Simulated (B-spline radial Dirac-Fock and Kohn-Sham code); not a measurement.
# Auger parameter of mendelevium: the L3 level and its strongest L3-MM line

Calculated with an atomic code on a B-spline grid, using Dirac-Fock energy differences between relaxed states, corrected for Breit and QED terms. The modified Auger parameter α′ is the binding energy plus the kinetic energy of the Auger electron; it does not depend on the energy zero. For free ions it tends to fall with charge, since less charge screens the final holes.

```csv
species,configuration,binding 2p3/2 (eV),Auger line,kinetic (eV),α′ (eV)
Md,[Rn] 5f13 7s2,21359.4,M4M5 J=4,11722.6,33082.0
Md⁺,[Rn] 5f13 7s1,21366.8,M4M5 J=4,11714.0,33080.8
Md⁺,[Rn] 5f14,21359.1,M4M5 J=4,11723.6,33082.7
Md⁺,[Rn] 5f12 7s2,21375.3,M4M5 J=4,11703.6,33078.9
Md²⁺,[Rn] 5f13,21375.2,M4M5 J=4,11704.5,33079.7
Md²⁺ (Watson 1.6 Å),[Rn] 5f13,21357.4,M4M5 J=4,11722.4,33079.9
Md²⁺ (Watson 3 Å),[Rn] 5f13,21365.6,M4M5 J=4,11714.1,33079.7
Md³⁺,[Rn] 5f12,21393.4,M4M5 J=4,11683.7,33077.0
Md³⁺,[Rn] 5f11 7p1,21404.4,M4M5 J=4,11670.9,33075.3
Md³⁺ (Watson 2.4 Å),[Rn] 5f12,21375.4,M4M5 J=4,11701.7,33077.0
Md⁴⁺,[Rn] 5f11,21413.2,M4M5 J=4,11661.3,33074.5
Md⁵⁺,[Rn] 5f10,21434.5,M4M5 J=4,11637.5,33072.0
Md⁶⁺,[Rn] 5f9,21457.2,M4M5 J=4,11612.4,33069.6
Md⁷⁺,[Rn] 5f8,21481.2,M4M5 J=4,11586.1,33067.2
```

Timing: 4 of the runs behind this took 49 s to 1.7 min of wall time each, on one thread of various AMD EPYC, Arm Neoverse and Intel Xeon processors. The hosts were shared, so the times are rough.
